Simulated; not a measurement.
Rn4+, 82 electrons, occupied as [Xe] 4f14 5d9.75 6s2 6p2 7p0.25 (fractional occupations, a model configuration).

Calculated with a radial shooting solver on a logarithmic mesh with Libxc functionals: scalar-relativistic Kohn-Sham, SCAN, spin-polarised, spherical densities, finite nucleus; open shells are filled with parallel spins first (spin-orbit coupling, left out, can overturn this in heavy ions); meta-GGA in the generalised Kohn-Sham scheme; Fermi nuclear charge, rms radius 5.6915 fm.

Energy parts (eV):
part                       energy
total                  -640736.72
kinetic                 734273.17
electron-nucleus      -1603284.81
Hartree                 239690.41
exchange-correlation    -11415.48

Orbitals (lengths in bohr, moments of r in powers of bohr; r(max) is where P^2 peaks):
\begin{tabular}{lrrrr}
orbital & occ. & eigenvalue (eV) & <1/r> & r(max) \\ \hline
1s up & 1 & -98712.66 & 109.2 & 0.009125 \\
1s down & 1 & -98712.59 & 109.2 & 0.009125 \\
2s up & 1 & -18047.53 & 25.73 & 0.05338 \\
2s down & 1 & -18047.46 & 25.73 & 0.05338 \\
2p up & 3 & -15311.45 & 22.18 & 0.04490 \\
2p down & 3 & -15311.36 & 22.18 & 0.04490 \\
3s up & 1 & -4476.595 & 9.529 & 0.1506 \\
3s down & 1 & -4476.535 & 9.529 & 0.1506 \\
3p up & 3 & -3699.091 & 8.511 & 0.1517 \\
3p down & 3 & -3699.019 & 8.511 & 0.1517 \\
3d up & 5 & -2951.172 & 7.945 & 0.1240 \\
3d down & 5 & -2951.082 & 7.945 & 0.1240 \\
4s up & 1 & -1110.711 & 4.122 & 0.3374 \\
4s down & 1 & -1110.599 & 4.122 & 0.3375 \\
4p up & 3 & -855.0376 & 3.683 & 0.3574 \\
4p down & 3 & -854.9392 & 3.683 & 0.3574 \\
4d up & 5 & -572.6696 & 3.319 & 0.3620 \\
4d down & 5 & -572.5392 & 3.319 & 0.3620 \\
4f up & 7 & -266.1276 & 2.951 & 0.3211 \\
4f down & 7 & -265.9511 & 2.952 & 0.3211 \\
5s up & 1 & -251.7471 & 1.786 & 0.7199 \\
5s down & 1 & -251.4301 & 1.784 & 0.7197 \\
5p up & 3 & -177.0646 & 1.546 & 0.8002 \\
5p down & 3 & -176.8153 & 1.545 & 0.8010 \\
5d up & 5 & -93.2446 & 1.236 & 0.9278 \\
5d down & 4.75 & -92.6933 & 1.241 & 0.9279 \\
6s up & 1 & -65.1601 & 0.7410 & 1.603 \\
6s down & 1 & -62.9595 & 0.7538 & 1.590 \\
6p up & 2 & -47.5285 & 0.6208 & 1.892 \\
7p up & 0.25 & -20.7829 & 0.2976 & 4.111 \\
\end{tabular}

The highest occupied level is 7p up at -20.783 eV. The electron density at the nucleus is 4.092e+06 e/bohr^3 (large components only). The density falls to 0.001 e/bohr^3 at r = 3.72 bohr. The spin density at the nucleus is -19.98 e/bohr^3 (1s -1.03, 2s 0.24, 3s 1.91, 4s 4.12, 5s 7.99, 6s -33.21). Spin moment in Bohr magnetons: 2.5.

Empty levels of this run are not shown, since the potential may be unsettled where no density lies.

Cost: the run behind this needed 0.45 s (wall time) on one thread (processor not recorded).
